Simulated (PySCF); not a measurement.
Species: C₅H₅BF₂NO (charge +1).
Numbering: `[NH2:1][c:2]1[cH:3][cH:4][o+:5][c:6]([B:7]([F:8])[F:9])[cH:10]1` (hydrogens: H11, H12 on N1; H13 on C3; H14 on C4; H15 on C10)
Bond orders are those of one Lewis drawing.

Method: PBE0-D3(BJ)/def2-SVP geometry optimisation, gas phase (PySCF 2.14.0); density fitting, grid level 2; the optimiser is geomeTRIC in internal coordinates, started from a GFN2-xTB structure.

Step 1: E = -14883.2249 eV
```
atom  x, y, z in Å  |  force x, y, z in eV/Å
N1     -2.0346   -1.2311    0.6317   -0.048  -0.046   0.029
C2     -1.0572   -0.3799    0.3794    0.017  -0.028  -0.039
C3     -1.2635    1.0281    0.3714   -0.112   0.090  -0.022
C4     -0.2188    1.8495    0.0846    0.120  -0.017   0.033
O5      0.9878    1.3928   -0.2137   -0.070  -0.013  -0.014
C6      1.2342    0.0732   -0.2517   -0.018   0.150  -0.071
B7      2.6527   -0.3072   -0.8525   -0.185   0.005  -0.186
F8      3.4765    0.6367   -1.1947    0.077  -0.114   0.098
F9      2.8722   -1.5706   -1.0981    0.180   0.055   0.130
C10     0.2638   -0.8278    0.0637   -0.013  -0.096   0.024
H11    -1.8795   -2.2340    0.6281    0.012   0.025  -0.002
H12    -2.9813   -0.9136    0.8131    0.036   0.005   0.030
H13    -2.2449    1.4675    0.5678    0.059  -0.037   0.059
H14    -0.2698    2.9407    0.0678   -0.020  -0.025  -0.009
H15     0.5091   -1.8932    0.0347   -0.035   0.047  -0.060
```

Step 2: E = -14883.2539 eV
```
atom  x, y, z in Å  |  force x, y, z in eV/Å
N1     -2.0319   -1.2322    0.6430    0.012  -0.024  -0.005
C2     -1.0654   -0.3766    0.3629   -0.012   0.018   0.019
C3     -1.2728    1.0320    0.3834    0.044  -0.026  -0.059
C4     -0.2322    1.8508    0.0731    0.054   0.074   0.052
O5      0.9676    1.4009   -0.2574   -0.006  -0.023  -0.024
C6      1.2190    0.0833   -0.3074   -0.120   0.080  -0.172
B7      2.6560   -0.3099   -0.8606    0.033  -0.032   0.184
F8      3.5275    0.6071   -1.1505   -0.043   0.028  -0.004
F9      2.9109   -1.5809   -1.0107    0.003  -0.018  -0.007
C10     0.2472   -0.8188    0.0063    0.040  -0.077   0.014
H11    -1.8726   -2.2337    0.6232   -0.003  -0.002   0.000
H12    -2.9692   -0.9183    0.8702    0.011   0.005   0.020
H13    -2.2431    1.4688    0.6262    0.016  -0.004   0.034
H14    -0.2840    2.9415    0.0687   -0.015   0.004  -0.011
H15     0.4896   -1.8829   -0.0388   -0.014  -0.003  -0.040
```

**Question.** Estimate the geometry and energy of step 3. (The exact step hangs on the optimiser's Hessian estimate; all steps are aligned on step 2, rigid shifts and turns removed.)

**Answer.** E = -14883.2634 eV, largest force 0.258 eV/Å
```
atom  x, y, z in Å  |  force x, y, z in eV/Å
N1     -2.0285   -1.2331    0.6609   -0.038   0.079  -0.010
C2     -1.0724   -0.3804    0.3387    0.083  -0.024   0.001
C3     -1.2573    1.0314    0.3879   -0.175   0.059   0.033
C4     -0.2332    1.8602    0.0491   -0.011  -0.256   0.026
O5      0.9483    1.3968   -0.3212    0.110   0.004  -0.014
C6      1.1875    0.0775   -0.3800    0.022  -0.028  -0.077
B7      2.6601   -0.3105   -0.8264    0.001  -0.003   0.042
F8      3.5260    0.6240   -1.0711    0.047   0.023  -0.018
F9      2.9587   -1.5775   -0.9197   -0.029   0.005  -0.002
C10     0.2194   -0.8320   -0.0741    0.017   0.144   0.031
H11    -1.8797   -2.2355    0.6242    0.011  -0.003  -0.009
H12    -2.9449   -0.9128    0.9535   -0.019  -0.002   0.007
H13    -2.2087    1.4680    0.6933   -0.045   0.010   0.006
H14    -0.2837    2.9507    0.0558    0.008   0.001  -0.011
H15     0.4550   -1.8959   -0.1393    0.018  -0.011  -0.007
```

The energy changes by -0.0095 eV. The first-order estimate −F·Δx gives -0.0314 eV and the mean of the old and new forces, exact on a quadratic surface, -0.0109 eV. The step makes an angle of 69° with the force vector and moves no atom by more than 0.107 Å.

What follows is the cost of the whole optimisation. Hardware: an Arm Neoverse V2 with one thread, shared host with 96 logical CPUs at a one-minute load of 32. Cost: 2.0 min, 0.90 GiB resident at most.
